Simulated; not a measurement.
Consider the formal exchange of groups at the Si–N bond: `N[SiH](F)CF` + `CCl` → `FC[SiH](F)CCl` + NH₃.

Program: an electronic-structure code. Geometries: PBE0-D4/def2-TZVP. ΔE: electronic, gas phase. CCSD(T)/CBS is the MP2 limit (def2-TZVPP, def2-QZVPP) plus CCSD(T) − MP2 in def2-TZVPP, frozen cores. This one scheme is used for every species. DFT in def2-TZVPP. HSE06 is defined as in plane-wave codes. Each species was taken in one conformer, which may not be the lowest.

Task: Is it downhill or uphill in electronic energy at CCSD(T)/CBS, and by how much? (Estimate.)

Result: Computed: Uphill: ΔE = +73.1 kJ/mol.

Task: What do these levels give: HSE06-D4, BHLYP-D4, ωB97M-V, B2PLYP, HF/def2-SVP, CCSD/CBS(def2)? (An estimate is asked.)

Result: The calculation gave: HSE06-D4 70.7, BHLYP-D4 79.2, ωB97M-V 73.7, B2PLYP 78.6, HF/def2-SVP 85.0, CCSD/CBS(def2) 75.7 kJ/mol.

Largest T1 diagnostic among the species: 0.011.

In def2-TZVPP, CCSD(T) changes the Hartree–Fock value by −16.9 kJ/mol (the triples alone add −2.6 kJ/mol) and MP2 changes it by −15.8 kJ/mol. The D4 term adds −5.4 kJ/mol with B3LYP and −3.2 kJ/mol with PBE0; it sums over pairs of atoms, weighted by their polarisabilities, and B3LYP, whose exchange is more repulsive, gets the larger term. Leaving LDA and LC-ωPBE aside and taking each functional with its dispersion term where it has one, the values, not all of them listed here, spread over 12.8 kJ/mol, from revPBE-D4 to CAM-B3LYP-D4.

B3LYP here is the variant with VWN-RPA as its local correlation; programs differ in this.

Wall times of runs on species here (4 to 11 atoms): PBE-D4/def2-TZVPP single point (4 runs), 1.1 to 2.2 s each; BHLYP-D4/def2-TZVPP single point (4 runs), 0.97 to 3 s each; B97M-V/def2-TZVPP single point (4 runs), 1.2 to 9 s each; PBE0-D4/def2-TZVP vibrational analysis (4 runs), 7.5 s to 2.6 min each. They ran on 2 to 4 threads of various AMD EPYC and Intel Xeon processors (where recorded). Some hosts were shared, so the times are rough. The program was a development build.
